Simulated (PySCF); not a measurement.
## H$_{5}$BSi$_{2}$, SMILES `B[Si][SiH3]` (charge 0, multiplicity 3)

These are PBE0-D3(BJ)/def2-TZVP in PySCF values and carry that method's errors.

The highest occupied spin orbital is -6.51 eV. The dipole moment comes out as 0.87 D. The total energy is -606.4743 Ha and the cost comes out as very roughly 70 core-seconds.

Bond lengths (Å): B1–Si2 1.944, B1–H4 1.198, B1–H5 1.193, Si2–Si3 2.340, Si3–H6 1.489, Si3–H7 1.487, Si3–H8 1.487. Angles (°): Si2–B1–H4 117.7, Si2–B1–H5 121.5, H4–B1–H5 120.8, B1–Si2–Si3 126.0, Si2–Si3–H6 110.6, Si2–Si3–H7 109.6, Si2–Si3–H8 109.6, H6–Si3–H7 109.3, H6–Si3–H8 109.3, H7–Si3–H8 108.4.
Charge 0, spin multiplicity 3.
